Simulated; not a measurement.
Reactions of `O[SiH2]N[SiH2]Cl`.

Isolated molecules relaxed with PBE0-D4/def2-TZVP; ΔE leaves out vibrations. CBS: MP2 limit from def2 TZ/QZ plus the TZ coupled-cluster correction, frozen cores. This one scheme is used for every species. No spin–orbit coupling; open shells (•) take unrestricted orbitals. Each species was taken in one conformer, which may not be the lowest. Close contacts that the SMILES don't draw, and that count in the energies: O···B 1.73 Å in `BC(=O)CO`; O···B 1.75 Å in `BC(C)=O`.

Q: Order these by ΔE at CCSD(T)/CBS, lowest first. (An estimate is asked.)
A. `O[SiH2]N[SiH2]Cl` + ethylene → `C=C[SiH2]N[SiH2]O` + HCl
B. `O[SiH2]N[SiH2]Cl` → `[NH][SiH2]Cl`• + `O[SiH2]`•
C. `O[SiH2]N[SiH2]Cl` + `BC(=O)CO` → `O[SiH2]N[SiH](O)Cl` + `BC(C)=O`
D. `O[SiH2]N[SiH2]Cl` + CH₃OH → `CO[SiH2]N[SiH2]O` + HCl
E. `O[SiH2]N[SiH2]Cl` + H₂ → `[SiH3]N[SiH2]Cl` + H₂O
F. `O[SiH2]N[SiH2]Cl` + `F[Si](F)(S)Cl` → `O[SiH2]S` + `F[Si](F)(Cl)N[SiH2]Cl`

A: C (-190.5 kJ/mol), F (-13.7 kJ/mol), D (+2.8 kJ/mol), E (+87.7 kJ/mol), A (+107.1 kJ/mol), B (+521.3 kJ/mol).

Largest T1 diagnostic: 0.017, for `BC(C)=O`.

Wall-clock times of runs on species here: PBE0-D4/def2-TZVP vibrational analysis (13 runs), 0.15 s to 3.3 min each. They ran on 2 to 3 threads of various AMD EPYC and Arm Neoverse processors (where recorded), plus one NVIDIA H100 GPU for one of the runs. Some shared hosts and GPUs; development build.
